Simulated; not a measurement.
Program: an electronic-structure code.

Input file:

```yaml
crystal:
  periodic: [false, false, false]
  atoms:
    - { symbol: C, position_ang: [-2.532179, 0.927834, 0.417016] }
    - { symbol: C, position_ang: [-1.32033, 0.820977, 0.49899] }
    - { symbol: Sb, position_ang: [0.783477, 0.71708, 0.744651] }
    - { symbol: C, position_ang: [1.117013, 0.284676, -1.344066] }
    - { symbol: "N", position_ang: [0.962681, -1.248429, 1.296792] }
    - { symbol: H, position_ang: [-3.601335, 1.016695, 0.338194] }
    - { symbol: H, position_ang: [0.849356, 1.16174, -1.949988] }
    - { symbol: H, position_ang: [0.497031, -0.570628, -1.64615] }
    - { symbol: H, position_ang: [2.179536, 0.044352, -1.489949] }
    - { symbol: H, position_ang: [0.863016, -1.365035, 2.304118] }
    - { symbol: H, position_ang: [0.267035, -1.846262, 0.850991] }
basis:
  gaussian: { orbitals: def2-SVP }
hamiltonian:
  xc: pbe0
  dispersion: d4
neb:
  order_check: false
  images: 7
  f_tol: 0.03
  max_iterations: 8
  final_atoms:
    - { symbol: C, position_ang: [-2.53420615, 0.92364962, 0.42030394] }
    - { symbol: C, position_ang: [-1.32185686, 0.82061574, 0.49801735] }
    - { symbol: Sb, position_ang: [0.78199878, 0.72002699, 0.74239593] }
    - { symbol: C, position_ang: [1.11815357, 0.28480957, -1.34531621] }
    - { symbol: "N", position_ang: [0.96277198, -1.24564875, 1.29537519] }
    - { symbol: H, position_ang: [-3.60398439, 1.00824657, 0.34428558] }
    - { symbol: H, position_ang: [0.86969993, 1.16736457, -1.95192962] }
    - { symbol: H, position_ang: [0.48578724, -0.559418, -1.65260793] }
    - { symbol: H, position_ang: [2.17748249, 0.02678599, -1.48534923] }
    - { symbol: H, position_ang: [0.26443489, -1.84234174, 0.85241558] }
    - { symbol: H, position_ang: [0.86501953, -1.36109056, 2.30300843] }
  initial_path: idpp
  relax_end_points: true
```

Launched with:

```bash
$ dft run input.yaml --threads 2 --pin off --max-ram 3072MiB --backend cpu --events-out ev --progress --plain --runs-dir out
```

**Question.** What does the program answer?

**Answer.** The program refused the input.

```
Error: invalid value for `basis.gaussian`: such a run doesn't read neb.relax_end_points; remove what it names
```

The PBE0-D4/def2-SVP path search behind this (11 atoms in its input) lasted 0.02 s of wall time on 2 threads of Arm Neoverse V2. The host was shared with other jobs. The program was a development build.
